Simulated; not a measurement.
Zero-point energy: PBE-D3(BJ) against B3LYP (VWN5)-D3(BJ) for 7 period-3 main-group species (kcal/mol; each level at its own relaxed geometries; where no basis is named, def2-TZVP; DFT functionals carry a dispersion term only where D3 is named).

| species | quantity | PBE-D3(BJ) | B3LYP (VWN5)-D3(BJ) | PBE-D3(BJ) − B3LYP (VWN5)-D3(BJ) |
|---|---|---|---|---|
| Al(CH3)(OH)2, singlet | harmonic zero-point energy | 38.42 | 39.34 | -0.92 |
| N(SiH3)3, singlet | harmonic zero-point energy | 49.85 | 51.79 | -1.94 |
| C2H5ClSi2 (SMILES [SiH3][SiH2]C#CCl), singlet | harmonic zero-point energy | 31.92 | 33.06 | -1.14 |
| C2H7F2Si2 (charge +1), F[Si@@H]1CC[SiH2][F+]1 (C1), singlet | harmonic zero-point energy | 53.84 | 55.54 | -1.70 |
| SiCl2(OH)2, singlet | harmonic zero-point energy | 19.59 | 20.05 | -0.46 |
| H6Si3, [SiH2]1[SiH2][SiH2]1 (D3h), singlet | harmonic zero-point energy | 29.75 | 30.92 | -1.17 |
| trichloroethylene (SMILES ClC=C(Cl)Cl), singlet | harmonic zero-point energy | 15.06 | 15.49 | -0.44 |

Over these rows PBE-D3(BJ) lies above B3LYP (VWN5)-D3(BJ) in 0 and below it in 7. Mean signed difference -1.11 kcal/mol (median -1.14), mean absolute 1.11 kcal/mol. Range: -1.94 (N(SiH3)3, singlet) to -0.44 (trichloroethylene (SMILES ClC=C(Cl)Cl), singlet); the mean absolute value is 3.2 % of the mean B3LYP (VWN5)-D3(BJ) value.

B3LYP (VWN5)-D3(BJ) is itself an approximate functional, so these are differences between two approximations. How the rows were picked: each rests on the lowest structure that B3LYP (VWN5)-D3(BJ) found for a species, here main-group singlets alone, and only if it has the bonds drawn (isomer and cluster sets apart). 7 such values of this class stand on points that pass the checks (modes over 15 cm⁻¹, clear bonding, no singlet with degenerate open orbitals and, where defined, T1 under 0.022 for singlets or 0.03 for open shells and <S²> within 0.1 of the pure value); species with a large T1 in CCSD(T) are not taken. For 7 of them PBE-D3(BJ) reaches like points (same bonds, angles within 12°, torsions within 30°, angle sums at three-coordinate atoms within 8°) that pass too. All of them are shown. Differences are taken before rounding.
